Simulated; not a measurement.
Geometry (Å), basis def2-TZVPD:
```xyz
3

Li     0.00000     0.00000    -1.25869
O      0.00000     0.00000     0.31385
H      0.00000     0.00000     1.26524
```

Output of a run of the program:

```
WARN dft: RAYON_NUM_THREADS=1 ignored (pool sized by the plan → 1); use --threads N
Functional definition: B2PLYP
integrals: 0.02 GiB planned
514 factors; integrals over basis functions are off by at most 1.3e-3 eV
mean field: 0.17 GiB planned
mean field evaluation 1: about -2264.6734 eV, gradient 1.5e1 eV
mean field evaluation 2: about -2264.6753 eV, gradient 1.5e1 eV
mean field evaluation 4: about -2265.7049 eV, gradient 1.5e0 eV
mean field evaluation 8: about -2265.7389 eV, gradient 8.5e-2 eV
mean field evaluation 16: about -2265.7390 eV, gradient 6.0e-5 eV
mean field -2265.73896594 eV, -83.2643712251 hartree, gradient 3.5e-6 eV, S^2 0.750085; 0 other end points of the search recorded, 0 dependent functions left out
2 core orbitals not correlated
reference -2265.73910613 eV, -83.2643763772 hartree; 5, 4 occupied and 59, 60 virtual orbitals, 514 factors
second order -8.92998397 eV of doubles, -0.00000000 eV of singles
Total energy: -2268.15020180 eV, -83.3529825088 hartree
```

Question: Write an input that produces this run.

Answer: This is not unique; one that fits is 
Input:
```yaml
crystal:
  periodic: [false, false, false]
  atoms:
    - {symbol: Li, position_ang: [-0.00000000, -0.00000000, -1.25868851]}
    - {symbol: O, position_ang: [0.00000000, 0.00000000, 0.31385345]}
    - {symbol: H, position_ang: [0.00000000, 0.00000000, 1.26523792]}
basis:
  gaussian:
    orbitals: def2-TZVPD
hamiltonian:
  xc: {name: B2PLYP}
total_charge: -1
magnetization: {spin_polarized: true, initial_magnetization: 1}
correlation: {electrons: outside_noble_gas}
```
